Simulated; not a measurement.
Ts, configuration [Rn] 5f14 6d8 7s2 7p5 7d2 (a chosen configuration; the ground configuration is not known).

Calculated with a radial shooting solver on a logarithmic mesh with Libxc functionals: scalar-relativistic Kohn-Sham, PBEsol, spin-polarised, spherical densities, finite nucleus; open shells are filled with parallel spins first (spin-orbit coupling, left out, can overturn this in heavy ions); Fermi nuclear charge, rms radius 6.13 fm (estimated from 0.836 A^(1/3) + 0.57 fm).

Energy parts (eV):
| part | energy |
|---|---|
| total | -1438781.22 |
| kinetic | 1988137.12 |
| electron-nucleus | -3907640.76 |
| Hartree | 500618.40 |
| exchange-correlation | -19895.99 |

Orbitals (lengths in bohr, moments of r in powers of bohr; r(max) is where P^2 peaks):
orbital,occ.,eigenvalue (eV),r(max),<r^4>
1s up,1,-217224.8,0.004620,4.636e-08
1s down,1,-217224.7,0.004620,4.636e-08
2s up,1,-45276.56,0.03128,5.451e-06
2s down,1,-45276.42,0.03128,5.451e-06
2p up,3,-32835.29,0.02997,7.368e-06
2p down,3,-32835.15,0.02997,7.368e-06
3s up,1,-12290.83,0.09152,0.0001968
3s down,1,-12290.75,0.09152,0.0001968
3p up,3,-8993.484,0.1018,0.0003176
3p down,3,-8993.406,0.1018,0.0003176
3d up,5,-7178.683,0.08482,0.0002612
3d down,5,-7178.568,0.08482,0.0002612
4s up,1,-3613.714,0.2034,0.003649
4s down,1,-3613.579,0.2034,0.003649
4p up,3,-2549.149,0.2319,0.006338
4p down,3,-2549.028,0.2319,0.006338
4d up,5,-1860.469,0.2352,0.007747
4d down,5,-1860.328,0.2352,0.007746
4f up,7,-1245.567,0.1973,0.006836
4f down,7,-1245.432,0.1973,0.006835
5s up,1,-1001.656,0.4030,0.05081
5s down,1,-1001.377,0.4030,0.05081
5p up,3,-642.6021,0.4683,0.09753
5p down,3,-642.3482,0.4683,0.09750
5d up,5,-387.0327,0.5136,0.1620
5d down,5,-386.7679,0.5136,0.1617
6s up,1,-222.5429,0.7828,0.7707
6s down,1,-221.7243,0.7820,0.7655
5f up,7,-156.6233,0.5553,0.3219
5f down,7,-156.2324,0.5553,0.3193
6p up,3,-118.8374,0.9515,1.863
6p down,3,-117.4844,0.9499,1.853
6d up,5,-45.1402,1.165,5.526
6d down,3,-43.5620,1.163,5.554
7s up,1,-35.3506,1.628,17.54
7s down,1,-33.9791,1.630,17.63
7p up,3,-13.2648,2.183,72.19
7p down,2,-12.0219,2.183,72.49
7d up,2,-1.3529,3.805,1672

The highest occupied level is 7d up at -1.353 eV. The density falls to 0.001 e/bohr^3 at r = 5.42 bohr. The electron density at the nucleus is 6.507e+07 e/bohr^3 (large components only).

Cost: the calculation behind this took 0.51 s of wall time on one thread (processor not recorded).
